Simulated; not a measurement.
All-electron atom: the polonium ion Po37+ in [Kr] 4d10 4f1 (the NIST ground configuration).

Calculated with a radial shooting solver on a logarithmic mesh with Libxc functionals: scalar-relativistic Kohn-Sham, LB94 model potential, spin-polarised, spherical densities, finite nucleus; open shells are filled with parallel spins first (spin-orbit coupling, left out, can overturn this in heavy ions); Fermi nuclear charge, rms radius 5.5628 fm.

Energy parts (hartree):
kinetic: 24500.0618
electron-nucleus: -50922.0824
Hartree: 5352.3559
(The LB94 potential has no energy functional, so no total or exchange-correlation energy is given.)

Orbitals (lengths in bohr, moments of r in powers of bohr):
orbital,occ.,eigenvalue (hartree),<1/r>,<r^4>,<r>
1s up,1,-3492.069,105.3,3.118e-07,0.01552
1s down,1,-3492.069,105.3,3.118e-07,0.01552
2s up,1,-676.8607,24.75,0.00004451,0.06530
2s down,1,-676.8626,24.75,0.00004451,0.06530
2p up,3,-585.9878,21.57,0.00003751,0.05958
2p down,3,-585.9894,21.57,0.00003751,0.05958
3s up,1,-206.7442,9.210,0.001547,0.1677
3s down,1,-206.7406,9.211,0.001546,0.1677
3p up,3,-180.7930,8.302,0.001726,0.1697
3p down,3,-180.7868,8.304,0.001724,0.1696
3d up,5,-155.2512,7.771,0.001309,0.1537
3d down,5,-155.2483,7.772,0.001308,0.1537
4s up,1,-85.67668,4.233,0.02665,0.3501
4s down,1,-85.60037,4.232,0.02668,0.3502
4p up,3,-76.55227,3.860,0.03288,0.3668
4p down,3,-76.48016,3.858,0.03293,0.3669
4d up,5,-66.66536,3.584,0.03604,0.3696
4d down,5,-66.59472,3.582,0.03611,0.3698
4f up,1,-56.77542,3.347,0.02981,0.3461
4f down,0,-56.70875,3.347,0.02985,0.3462
5s up,0,-46.67834,2.333,0.2525,0.6238
5s down,0,-46.64903,2.331,0.2530,0.6241
5p up,0,-42.77180,2.169,0.3125,0.6557
5p down,0,-42.74511,2.168,0.3132,0.6560

The highest occupied level is 4f up at -1544.9 eV. Spin moment in Bohr magnetons: 1. For comparison, the ionisation energy in NIST's Atomic Spectra Database is 1570 eV (theoretical). In exact Kohn-Sham theory the highest level is minus the ionisation energy; the functional's error, spin-orbit coupling or QED terms that a run lacks, the filling of open shells and the uncertainty of a tabulated value can all part the two. Summed over all electrons, <r^2> = 3.466 bohr^2, which gives a Langevin (diamagnetic) susceptibility term of -2.75 x 10^-6 cm^3/mol.

Cost: the run behind this took 0.17 s of wall time on one thread (processor not recorded).
